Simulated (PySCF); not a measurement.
B(F)(Me)2(NH3) (C2H9BFN), SMILES CB(C)F.N (of its parts, which are bonded in the computed structure), neutral, multiplicity 1.

Coordinates come from a B3LYP-D3(BJ)/def2-SVP optimisation.

Two levels are set side by side: TDA-PBE/def2-SVPD (PySCF) and TDA-B3LYP/def2-SVPD (PySCF). Vertical, same geometry. The lowest singlet is HOMO→LUMO 100 % with PBE and HOMO→LUMO 100 % with the other functional; states are paired by order. Differences are taken from unrounded values.

| quantity | TDA-B3LYP |
|---|---|
| lowest singlet excitation (eV) | 5.84 |
| lowest triplet excitation (TDA) (eV) | 5.79 |
| first bright state (f over 0.05) (eV) | 6.90 |
| its oscillator strength | 0.07 |

Task: What does TDA-PBE give, and how far is it from TDA-B3LYP? (Estimate from the structure and the level; the computed values follow.)

Result: 
```tsv
quantity	TDA-PBE	TDA-PBE minus TDA-B3LYP
lowest singlet excitation (eV)	5.05	-0.80
lowest triplet excitation (TDA) (eV)	4.99	-0.80
first bright state (f over 0.05) (eV)	6.14	-0.77
its oscillator strength	0.06	-0.01
```

A lower first singlet is the usual sign of a functional without exact exchange. Differences between two approximate levels are no errors against the true value.

Rough cost on one machine, each run with all the roots and properties that it gave: TDA-B3LYP against TDA-PBE about 2 times.
